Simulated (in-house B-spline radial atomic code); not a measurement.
Radial electron density of Db III (Db2+), [Rn] 5f14 6d2 7s1. Method: scalar-relativistic (X2C) r2SCAN0, spin-polarised, spherical fractional occupations, Fermi nucleus of rms radius 5.95995 fm. Calculated with a radial B-spline atomic code at the basis-set limit.

Caution: exact exchange at fractional occupations of open shells leaves self-interaction of up to several eV.

One-electron X2C: radii and densities carry no picture-change correction, so inner-shell <1/r> comes out high (for 1s by about 2 % at Z = 33, 5 % at 54, 10 % at 75, 30 % at 118) and <r> low.

Columns: r (bohr), 4πr²n(r) (electrons per bohr), bar.

```
 0.00019    15.39 ###
 0.00024    20.05 ####
0.000302    25.66 #####
 0.00038    32.49 #######
0.000479    40.83 ########
0.000603    50.79 ###########
0.000759    62.58 #############
0.000956    76.36 ################
  0.0012     91.8 ###################
 0.00151      109 #######################
 0.00191    127.6 ##########################
  0.0024    145.4 ##############################
 0.00302    161.5 #################################
 0.00381    173.5 ####################################
 0.00479      179 #####################################
 0.00604    176.3 ####################################
  0.0076    165.8 ##################################
 0.00957    150.7 ###############################
   0.012    138.6 #############################
  0.0152    138.5 #############################
  0.0191    156.5 ################################
   0.024    187.2 #######################################
  0.0303    212.8 ############################################
  0.0381    211.6 ############################################
   0.048    185.5 ######################################
  0.0604    167.7 ###################################
  0.0761    186.1 ######################################
  0.0958    211.8 ############################################
   0.121    190.7 #######################################
   0.152    146.2 ##############################
   0.191      145 ##############################
   0.241    161.6 #################################
   0.303    125.5 ##########################
   0.382    72.69 ###############
   0.481    60.44 ############
   0.605    59.97 ############
   0.762    45.17 #########
   0.959    29.14 ######
    1.21    18.11 ####
    1.52    10.01 ##
    1.91    4.692 #
    2.41    2.089 
    3.04   0.9277 
    3.82   0.3242 
    4.81  0.06706 
    6.06 0.006925 
    7.63 0.0003099 
     9.6 5.119e-06
```

On this grid the curve has 4 maxima, near 0.00479, 0.0303, 0.0958, 0.241 bohr.

The 6d up radial function P(r) = rR(r), positive near the nucleus:

```json
{"r (bohr)": "0.00479", "P": "0.001027"}
{"r (bohr)": "0.0076", "P": "0.003204"}
{"r (bohr)": "0.012", "P": "0.009537"}
{"r (bohr)": "0.0191", "P": "0.02693"}
{"r (bohr)": "0.0303", "P": "0.06624"}
{"r (bohr)": "0.048", "P": "0.1293"}
{"r (bohr)": "0.0761", "P": "0.1623"}
{"r (bohr)": "0.121", "P": "0.03624"}
{"r (bohr)": "0.191", "P": "-0.1969"}
{"r (bohr)": "0.303", "P": "-0.0909"}
{"r (bohr)": "0.481", "P": "0.3091"}
{"r (bohr)": "0.762", "P": "0.1013"}
{"r (bohr)": "1.21", "P": "-0.5369"}
{"r (bohr)": "1.91", "P": "-0.7435"}
{"r (bohr)": "3.04", "P": "-0.4555"}
{"r (bohr)": "4.81", "P": "-0.1185"}
{"r (bohr)": "7.63", "P": "-0.008418"}
```

Timing: the calculation behind this took 0.84 s (wall time) on one thread (processor not recorded).
